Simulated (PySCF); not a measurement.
# Finite-field polarisability of Sn²⁺ (tin, charge +2)

[Kr] 4d10 5s2, closed-shell 1S. Calculation: PySCF 2.14, in aug-cc-pVTZ-DK3 (8s7p5d2f, 68 functions); scalar relativity by spin-free X2C-1e. Frozen: [Kr] 4d10. Energy changes in a uniform field (μhartree):

```csv
axis,F (au),HF,MP2,CCSD,CCSD(T)
x,0.0034,-102.943,-100.354,-98.551,-98.551
x,0.0068,-411.795,-401.443,-394.241,-394.241
```

Task: Derive α along x at CCSD(T) from the two fields.

Result: With ΔE = −αF²/2 − γF⁴/24, α = −(16 ΔE(F) − ΔE(2F))/(6F²) = 17.05 bohr³.

Task: And the mean polarisability at each level?

Result: HF 17.81, MP2 17.36, CCSD 17.05, CCSD(T) 17.05 bohr³.
